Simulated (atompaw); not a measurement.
**Pseudopotential generation for Cu (Z = 29): PAW (atompaw), LDA (PW92), scalar-relativistic.**

Cu, PAW, made with atompaw 4.2.0.5 (LDA (PW92), scalar-relativistic). Core [Ne], reference 3s2 3p6 3d10 4s0 4p0 (charge +1). Waves: 3s (bound): rc 0.90 bohr; 4s (bound, empty): rc 0.35 bohr; 3p (bound): rc 1.15 bohr; 4p (bound, empty): rc 1.10 bohr; 3d (bound): rc 1.45 bohr; 3d channel at 2.25 Ry: rc 1.45 bohr. Local part: troulliermartins scheme with l = 3 at 0.5 Ry, radius 1.20 bohr. Core correction: smooth core density matched at 1.15 bohr. Augmentation charge: sinc compensation charge, radius 1.25 bohr; PAW radius 1.45 bohr; waves and projectors: custom polynom gramschmidtortho.

(1) Does the generator finish with these settings?

## Answers

(1) No. atompaw 4.2.0.5 stopped with "atompaw: The overlap operator has at least one negative eigenvalue!": the overlap operator built from these waves and projectors is not positive definite.

Run time: the atompaw run behind this lasted 2.4 s of wall time on one thread (processor not recorded).
